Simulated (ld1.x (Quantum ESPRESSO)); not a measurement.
**Ag PAW: all-electron and pseudo phase curves**

ld1.x (Quantum ESPRESSO) 7.5 input, shortened:

```
&input
   title='Ag', zed=47., rel=2, dft='PBE', iswitch=3,
   config='[Kr] 4d10 5s0 5p1', rel_dist='average'
 /
 &inputp
   pseudotype=3, lpaw=.true., tm=.true., lloc=-2, rcloc=1.35,
   nlcc=.true., new_core_ps=.true., rcore=0.70,
   which_augfun='PSQ', rmatch_augfun_nc=.true.
 /
6
4S  1  0   2.00   0.00  1.20  1.30  0.0
5S  2  0   0.00   0.00  1.20  1.30  0.0
4P  2  1   6.00   0.00  1.60  1.90  0.0
5P  3  1   1.00   0.00  1.60  1.90  0.0
4D  3  2  10.00   0.00  1.10  1.25  0.0
4D  3  2   0.00  -0.30  1.10  1.25  0.0
 &test
   configts(1)='4s2 4p6 4d10 5s0 5p1'
 /
```

Open shells are filled in proportion to 2j + 1 (rel_dist='average').

The phase is arctan(r·u′/u) with u = r·R(r), unwrapped; energies in Ry, scanned from -9 to 5 Ry. A pole is an energy at which the radial function vanishes at the test radius. The pseudo phase is shifted by a multiple of π to meet the all-electron one at the reference energy, and phase errors are pseudo minus all-electron; the curves can meet again beyond the range given. Levels narrower than the energy grid can be missing from the lists of poles.

```tsv
channel	radius (bohr)	reference energy (Ry)	poles, all-electron	poles, pseudo	unbroken range about the reference energy with phases within 0.05 rad	phase error 1 Ry above the reference energy (rad)
s	2.05	-0.42	-7.04	-7.04, 4.97	the whole range	-0.001
p1/2	2.05	-0.13	-4.54	-4.55, 2.76	-4.8 to 0.6	-0.119
p3/2	2.05	-0.12	-4.13	-4.14, 2.18	-4.4 to 0.5	-0.215
d3/2	2.05	-0.72	-0.01	-0.01	the whole range	-0.000
d5/2	2.05	-0.68	0.06	0.06	the whole range	-0.000
```

The ghost test of this file was not conclusive.

Phases in the d3/2 channel:

```json
{"E (Ry)": "-9.00", "all-electron": "1.407", "pseudo": "1.407"}
{"E (Ry)": "-8.52", "all-electron": "1.402", "pseudo": "1.402"}
{"E (Ry)": "-8.04", "all-electron": "1.397", "pseudo": "1.397"}
{"E (Ry)": "-7.56", "all-electron": "1.391", "pseudo": "1.391"}
{"E (Ry)": "-7.08", "all-electron": "1.385", "pseudo": "1.385"}
{"E (Ry)": "-6.60", "all-electron": "1.377", "pseudo": "1.377"}
{"E (Ry)": "-6.12", "all-electron": "1.369", "pseudo": "1.369"}
{"E (Ry)": "-5.64", "all-electron": "1.360", "pseudo": "1.360"}
{"E (Ry)": "-5.16", "all-electron": "1.349", "pseudo": "1.349"}
{"E (Ry)": "-4.68", "all-electron": "1.336", "pseudo": "1.336"}
{"E (Ry)": "-4.20", "all-electron": "1.320", "pseudo": "1.320"}
{"E (Ry)": "-3.72", "all-electron": "1.300", "pseudo": "1.300"}
{"E (Ry)": "-3.24", "all-electron": "1.274", "pseudo": "1.274"}
{"E (Ry)": "-2.76", "all-electron": "1.236", "pseudo": "1.236"}
{"E (Ry)": "-2.28", "all-electron": "1.175", "pseudo": "1.175"}
{"E (Ry)": "-1.80", "all-electron": "1.055", "pseudo": "1.055"}
{"E (Ry)": "-1.32", "all-electron": "0.693", "pseudo": "0.693"}
{"E (Ry)": "-0.84", "all-electron": "-0.743", "pseudo": "-0.743"}
{"E (Ry)": "-0.36", "all-electron": "-1.425", "pseudo": "-1.425"}
{"E (Ry)": "0.12", "all-electron": "-1.606", "pseudo": "-1.606"}
{"E (Ry)": "0.60", "all-electron": "-1.698", "pseudo": "-1.698"}
{"E (Ry)": "1.08", "all-electron": "-1.764", "pseudo": "-1.764"}
{"E (Ry)": "1.56", "all-electron": "-1.825", "pseudo": "-1.825"}
{"E (Ry)": "2.04", "all-electron": "-1.894", "pseudo": "-1.894"}
{"E (Ry)": "2.52", "all-electron": "-1.982", "pseudo": "-1.982"}
{"E (Ry)": "3.00", "all-electron": "-2.111", "pseudo": "-2.112"}
{"E (Ry)": "3.48", "all-electron": "-2.329", "pseudo": "-2.331"}
{"E (Ry)": "3.96", "all-electron": "-2.732", "pseudo": "-2.738"}
{"E (Ry)": "4.44", "all-electron": "-3.364", "pseudo": "-3.373"}
{"E (Ry)": "4.92", "all-electron": "-3.900", "pseudo": "-3.906"}
```

Timing: the calculation behind this took 3.4 s of wall time on one thread (processor not recorded).
